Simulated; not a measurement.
# A geometry optimisation of C4H2Cl2Hf with PBE0-D4/def2-SVP

The starting geometry of this gas-phase triplet was optimised with GFN2-xTB.

```json
{"atom": "C", "x (Å)": "0.9136", "y (Å)": "-2.7250", "z (Å)": "0.3831"}
{"atom": "C", "x (Å)": "0.5665", "y (Å)": "-1.6608", "z (Å)": "-0.0605"}
{"atom": "C", "x (Å)": "-0.4527", "y (Å)": "1.2778", "z (Å)": "0.8645"}
{"atom": "C", "x (Å)": "-0.7011", "y (Å)": "1.9288", "z (Å)": "1.8468"}
{"atom": "Cl", "x (Å)": "-1.9385", "y (Å)": "-0.0220", "z (Å)": "-2.3435"}
{"atom": "Cl", "x (Å)": "1.5657", "y (Å)": "1.1932", "z (Å)": "-2.3262"}
{"atom": "Hf", "x (Å)": "-0.0665", "y (Å)": "0.2215", "z (Å)": "-1.0459"}
{"atom": "H", "x (Å)": "1.2245", "y (Å)": "-3.6687", "z (Å)": "0.7420"}
{"atom": "H", "x (Å)": "-0.9200", "y (Å)": "2.5267", "z (Å)": "2.6897"}
```

Q: Predict what it relaxes into with PBE0-D4/def2-SVP.

A: A new bond forms, giving a structure given below by its coordinates. Contacts that close: C2–C3 (3.25 → 1.67 Å).

The energy falls by 1.47 eV over 18 steps:

| step | E − E(last) (eV) |
| --- | --- |
| 1 | 1.472 |
| 3 | 0.738 |
| 5 | 0.444 |
| 7 | 0.073 |
| 9 | 0.020 |
| 10 | 0.007 |
| 12 | 0.004 |
| 14 | 0.002 |
| 16 | 0.000 |
| 18 | 0.000 |

Final geometry (Å):

```xyz
9

C     0.6267   -1.8963    0.8750
C     0.3069   -0.9362    0.1206
C    -0.2170    0.5734    0.5954
C    -0.3709    0.9812    1.7800
Cl   -2.1699    0.0011   -2.6685
Cl    1.7446    1.3467   -2.6218
Hf   -0.1203    0.3677   -1.5701
H     0.9111   -2.7473    1.4705
H    -0.5198    1.3811    2.7688
```

The end wasn't checked by frequencies. Open shells are spin-unrestricted. The triplet needn't be the ground state. Atoms past krypton carry core potentials, without spin–orbit terms. Run with an electronic-structure code, 3.8 min on 2 threads of Arm Neoverse V2 (shared host).
